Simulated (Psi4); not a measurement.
The Psi4 input:
```
memory 2 GB

molecule mol {
0 1
  S     0.013936   -0.004006    0.377829
  O    -0.033217    1.222429   -0.364198
  O     0.005345   -1.214416   -0.391460
}

set basis cc-pvdz
set reference rks

energy('wb97x')
print_variables()
```

### Question
What does this run give for the total energy, nuclear repulsion energy, number of basis functions, dipole moment?

### Answer

The total energy is -548.5404 Eh and the nuclear repulsion energy is 108.3509 Eh. The number of basis functions is 46 and the dipole moment is 1.93 D.
